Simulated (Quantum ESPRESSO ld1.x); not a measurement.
Problem. These are the eigenvalues of the occupied orbitals of an atom or ion with whole-number occupations (hartree). Calculated with ld1.x of Quantum ESPRESSO 7.5: Dirac Kohn-Sham, LDA (Slater exchange, Perdew-Zunger correlation), spin-unpolarised, spherical densities, point nucleus.

| orbital | eigenvalue |
|---|---|
| 1s1/2 | -4491.41 |
| 2s1/2 | -941.956 |
| 2p1/2 | -913.301 |
| 2p3/2 | -764.564 |
| 3s1/2 | -324.930 |
| 3p1/2 | -312.358 |
| 3p3/2 | -276.725 |
| 3d3/2 | -257.621 |
| 3d5/2 | -250.330 |
| 4s1/2 | -156.015 |
| 4p1/2 | -150.450 |
| 4p3/2 | -138.294 |

Which element is it, and in what charge state? The configuration may be excited. Open shells, if any, are shared by 2j + 1.

Solution. Z = 93, neptunium, charge +58: Np58+ in [Ar] 3d10 4s2 4p5. The list shows which subshells hold electrons but not how many an open one holds; the 1s level, -4491.4 hartree, gives Z - s = 94.8 by -(Z - s)^2/2, which with screening and relativity narrows Z to a few neighbours, and the depths of the outer levels then fix element, charge and occupations together.

Cost: the calculation behind this took 1 s on one thread (processor not recorded).
